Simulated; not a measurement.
Polarisability of the dubnium ion Db3+, [Rn] 5f14 6d2, at imaginary frequency. Method: scalar-relativistic Kohn-Sham, exchange-only LDA, spin-unpolarised, spherical densities, finite nucleus; Fermi nuclear charge, rms radius 5.96 fm (estimated from 0.836 A^(1/3) + 0.57 fm); computed with a radial shooting solver on a logarithmic mesh with Libxc functionals. Response by self-consistent Sternheimer equations with the Hartree and adiabatic exchange-only LDA kernel, the relativistic mass of each level held fixed and spin-orbit coupling left out.

| w (hartree) | alpha1(iw) (bohr^3) |
|---|---|
| 0.00266 | 10.84 |
| 0.0143 | 10.83 |
| 0.0360 | 10.77 |
| 0.0697 | 10.59 |
| 0.118 | 10.18 |
| 0.186 | 9.463 |
| 0.280 | 8.446 |
| 0.413 | 7.251 |
| 0.605 | 5.985 |
| 0.892 | 4.700 |
| 1.35 | 3.431 |
| 2.12 | 2.243 |
| 3.59 | 1.241 |
| 6.94 | 0.5143 |
| 17.5 | 0.1199 |

Static values: alpha1 = 10.84 bohr^3 (1.606 angstrom^3; uncoupled 17.48). C6 = 69.40, triple-dipole C9 = 470.5 atomic units. One-pole (London) frequency 4 C6 / (3 alpha1^2) = 0.788 hartree, against 0.968 for minus the highest occupied eigenvalue.

Run time: the run behind this took 0.96 s (wall time) on one thread (processor not recorded).
